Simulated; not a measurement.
Isolated molecules relaxed with PBE0-D4/def2-TZVP; ΔE leaves out vibrations. CCSD(T)/CBS adds triple-zeta CCSD(T) − MP2 to the extrapolated MP2 energy (def2 sets, frozen cores). DFT in def2-TZVPP. B3LYP here is the variant with VWN-RPA as its local correlation; programs differ in this. One conformer a species, not always the lowest.

`B[SiH](C)CO` → `B[SiH2]COC`  (isomerisation)

`B[SiH](C)CO`:

```xyz
14

B    -0.593   -0.999    1.616
Si   -0.280    0.529    0.343
C    -1.390    0.285   -1.157
C     1.533    0.555   -0.218
O     1.926   -0.720   -0.722
H     0.187   -1.901    1.765
H    -1.603   -1.076    2.253
H    -0.613    1.827    1.011
H    -2.439    0.179   -0.873
H    -1.304    1.143   -1.829
H    -1.087   -0.607   -1.709
H     1.664    1.261   -1.043
H     2.204    0.892    0.585
H     1.795   -1.367   -0.023
```

`B[SiH2]COC`:

```xyz
14

B    -2.468   -1.226   -1.116
Si   -0.478   -1.157   -0.843
C     0.069    0.309    0.218
O     1.467    0.298    0.369
C     1.934    1.364    1.150
H    -3.227   -0.424   -0.654
H    -2.944   -2.106   -1.772
H     0.184   -1.080   -2.178
H    -0.042   -2.429   -0.197
H    -0.434    0.260    1.198
H    -0.269    1.248   -0.252
H     3.019    1.277    1.214
H     1.511    1.333    2.164
H     1.677    2.333    0.699
```

Problem. Is it downhill or uphill in electronic energy at CCSD(T)/CBS, and by how much? (An estimate is asked.)

Solution. Computed: Uphill: ΔE = +18.7 kcal/mol.

Problem. What do these levels give: PBE-D4, B3LYP-D4, ωB97X-V, ωB97M-V, B3LYP, HF/def2-TZVPP, MP2/def2-TZVPP, SCS-MP2/def2-TZVPP, CCSD/def2-TZVPP, CCSD(T)/def2-TZVPP, HF/def2-QZVPP, MP2/CBS(def2)? (Estimate.)

Solution. Computed: PBE-D4 18.3, B3LYP-D4 17.1, ωB97X-V 17.0, ωB97M-V 18.3, B3LYP 16.1, HF/def2-TZVPP 13.9, MP2/def2-TZVPP 19.1, SCS-MP2/def2-TZVPP 17.4, CCSD/def2-TZVPP 17.4, CCSD(T)/def2-TZVPP 17.7, HF/def2-QZVPP 13.9, MP2/CBS(def2) 20.1 kcal/mol.

Largest T1 diagnostic among the species: 0.011.

In def2-TZVPP, CCSD(T) changes the Hartree–Fock value by +3.8 kcal/mol (the triples alone add +0.4 kcal/mol) and MP2 changes it by +5.2 kcal/mol. The D4 term adds +1.0 kcal/mol with B3LYP and +0.6 kcal/mol with PBE0; it sums over pairs of atoms, weighted by their polarisabilities, and B3LYP, whose exchange is more repulsive, gets the larger term.

Wall times of runs on species here (14 atoms): PBE-D4/def2-TZVPP single point (2 runs), 2.2 to 3.2 s each; B3LYP-D4/def2-TZVPP single point (2 runs), 4 to 6 s each; wB97X-V/def2-TZVPP single point (2 runs), 6 to 9.5 s each; wB97M-V/def2-TZVPP single point (2 runs), 9 to 14 s each; PBE0-D4/def2-TZVP relaxation (2 runs), 37 to 72 s each; CCSD(T)/def2-TZVPP single point (2 runs), 2.8 to 4.7 min each. They ran on 4 threads of AMD EPYC 9B14 or Arm Neoverse V1. The hosts were shared, so the times are rough. The program was a development build.
